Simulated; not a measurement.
Input (BHLYP/def2-TZVPD):

Input:
```yaml
crystal:
  periodic: [false, false, false]
  atoms:
    - {symbol: C, position_ang: [-0.37708342, 1.08626761, 0.16283026]}
    - {symbol: C, position_ang: [-1.12385045, -0.28975267, 0.04106663]}
    - {symbol: C, position_ang: [0.33463378, -0.17758331, -0.04545889]}
    - {symbol: O, position_ang: [1.38188572, -0.73333852, -0.18772459]}
    - {symbol: H, position_ang: [-0.34007347, 1.55204714, 1.14085017]}
    - {symbol: H, position_ang: [-0.46474761, 1.77957040, -0.66571637]}
    - {symbol: H, position_ang: [-1.68856913, -0.47548796, -0.86526580]}
    - {symbol: H, position_ang: [-1.56389500, -0.70301121, 0.94130074]}
basis:
  gaussian:
    orbitals: def2-TZVPD
hamiltonian:
  xc: {name: BHLYP}
total_charge: 1
magnetization: {spin_polarized: true, initial_magnetization: 1}
```

End of the output:

```
integrals: 0.08 GiB planned
1098 factors; their error is unknown
mean field: 1.07 GiB planned
mean field evaluation 1: about -5204.8743 eV, gradient 3.8e1 eV
mean field evaluation 2: about -5206.4780 eV, gradient 3.5e1 eV
mean field evaluation 4: about -5210.7984 eV, gradient 2.7e0 eV
mean field evaluation 8: about -5210.8656 eV, gradient 1.7e-1 eV
mean field evaluation 16: about -5210.8869 eV, gradient 5.0e-3 eV
mean field -5210.88693755 eV, -191.4965628889 hartree, gradient 1.9e-5 eV, S^2 0.765811; 0 other end points of the search recorded, 0 dependent functions left out
reference -5210.88708965 eV, -191.4965684786 hartree; 15, 14 occupied and 172, 173 virtual orbitals, 1098 factors
Total energy: -5210.88708965 eV, -191.4965684786 hartree
```

This state (charge 1, doublet) is run at the relaxed geometry of the species with charge 0 and multiplicity 1.
